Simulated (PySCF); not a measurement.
CH8N2Si, SMILES [SiH](C)(N)N. Heavy atoms are numbered as in [SiH:1]([CH3:2])([NH2:3])[NH2:4]. Hydrogens are named by the atom that carries them.

Coordinates come from a B3LYP-D3(BJ)/def2-SVP optimisation. The values are those of a single conformer.

Method: PBE/def2-TZVP (PySCF).

ESP charges are fitted to the potential on shells at 1.4 to 2.0 van der Waals radii. Atomic charges (e), one atom of each kind:

```tsv
atom	Löwdin	Mulliken	ESP fit	meta-Löwdin	IAO
Si1 (SiH)	0.02	0.41	0.96	0.90	1.09
C2 (CH3)	-0.45	-0.48	-0.67	-0.61	-0.75
N3 (NH2)	-0.27	-0.57	-1.09	-0.73	-0.86
H on Si1	-0.03	-0.05	-0.14	-0.12	-0.15
H on C2	0.13	0.14	0.16	0.14	0.16
H on N3	0.15	0.22	0.38	0.23	0.26
```

Computed Mayer and Wiberg (Löwdin basis) orders of the bonds:
```
bond    Mayer  Wiberg
------  -----  ------
Si1–C2   1.02    1.19
Si1–N3   1.16    1.51
Si1–N4   1.16    1.51
```
